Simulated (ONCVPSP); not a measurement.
What the settings do to the ONCV potential of Cm (Z = 96)

Base potential:

ONCVPSP 4.0.1 input, shortened (lines: element, Z, core and valence counts, functional; n l f; lmax; l rc ep ncon nbas qcut; lloc lpopt rc5 dvloc0; l nproj debl; icmod fcfact rcfact), LDA (Perdew-Wang 92), scalar-relativistic:

```
  Cm 96.00   13    5  -001012      upf
    1    0    2.00
    2    0    2.00
    2    1    6.00
    3    0    2.00
    3    1    6.00
    3    2   10.00
    4    0    2.00
    4    1    6.00
    4    2   10.00
    4    3   14.00
    5    0    2.00
    5    1    6.00
    5    2   10.00
    5    3    7.00
    6    0    2.00
    6    1    6.00
    6    2    1.00
    7    0    2.00
    3
    0    2.30    0.00    3    7    4.90
    1    2.20    0.00    3    7    7.40
    2    3.05    0.00    4    9    5.30
    3    1.75    0.00    3    7   10.70
    4    5    1.10    0.00
    0    2    0.60
    1    2    2.30
    2    2    0.90
    3    2    3.40
    0    0.00    0.00
```

Cutoffs, loose and tight: the cutoffs (Ha) at which the residual kinetic energy of the hardest occupied pseudo-wave falls to 1 and 0.1 mHa per electron. They do not see the model core or the augmentation charge, which bear on the density cutoff. Test errors are all-electron minus pseudo excitation energies from the reference, over the configurations 5f7 6s2 6p6 6d1 7s1; 5f7 6s2 6p6 6d1 7s0; 5f7 6s2 6p6 6d0 7s0; 5f7 6s2 6p6 6d2 7s0. A dash means not determined; rows that change the core or the reference have their own tests. The largest error is taken over the tests solved by every variant that gives reliable tests at all: 5f7 6s2 6p6 6d1 7s0; 5f7 6s2 6p6 6d1 7s1; 5f7 6s2 6p6 6d2 7s0.

A true bound ghost makes a file unfit for plane-wave use even where its test errors are small: the radial tests pick states by their node count and pass the ghost by.

| change | outcome | cutoff, loose | cutoff, tight | bound ghosts | GHOST(+) flags above zero | largest test error (meV) |
| --- | --- | --- | --- | --- | --- | --- |
| base | generated | 42 Ha | 47 Ha | s, p | d | -21 |
| f: debl 1.75 | generated | 42 Ha | 47 Ha | s, p | d | -21 |
| d: nproj 3 | generated | 42 Ha | 47 Ha | s, p | d | -21 |
| d: qcut 5 | generated | 42 Ha | 47 Ha | s, p | d | -21 |
| s: qcut 6.5; p: qcut 9.8; d: qcut 7; f: qcut 14.2 | failed: ERROR pspot: first pseudo wave function has node, program will stop | – | – | – | – | – |
| all radii scaled by about 0.81 (s 1.86, p 1.78, d 2.46, f 1.42 bohr); local potential polynomial inside 0.88 bohr (lpopt 5, dvloc0 0 Ha) | failed: ERROR pspot: first pseudo wave function has node, program will stop | – | – | – | – | – |

Problem. What comes out with this change to the base: local potential polynomial inside 1.50 bohr (lpopt 5, dvloc0 4 Ha)?

Solution. outcome: generated; cutoff, loose: 42 Ha; cutoff, tight: 47 Ha; bound ghosts: none; GHOST(+) flags above zero: s; largest test error (meV): -20.

Run times: 7 timed runs behind this (2 unconverged or failed) lasted 0.63 to 6.2 s of wall time each (median 5.8 s), on one thread (processor not recorded).
